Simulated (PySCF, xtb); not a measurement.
Al(H)(Me)(Et) (C3H9Al), SMILES [CH3][AlH][CH2]C. The values are those of a single conformer.

Harmonic wavenumbers (cm⁻¹) from GFN2-xTB (xtb 6.7.1) at its own minimum, in rising order: 24, 49, 104, 143, 181, 366, 451, 482, 571, 635, 643, 708, 898, 959, 1023, 1212, 1220, 1298, 1403, 1444, 1452, 1471, 1494, 1495, 1731, 2860, 2884, 2910, 2913, 2925, 2976, 2984, 2994.

**Question.** What does r2SCAN-D4/def2-SVP (PySCF 2.14.0) give at its own minimum? (Estimate from the structure and the level; the computed values follow.)

**Answer.** 33, 48, 117, 183, 253, 355, 509, 516, 618, 663, 671, 763, 913, 951, 1038, 1201, 1211, 1236, 1388, 1412, 1421, 1422, 1471, 1482, 1887, 2987, 3014, 3016, 3028, 3098, 3101, 3111, 3128. Paired by order, the mean absolute difference is 57 cm⁻¹ and the zero-point energies are 64.2 and 66.1 kcal/mol.
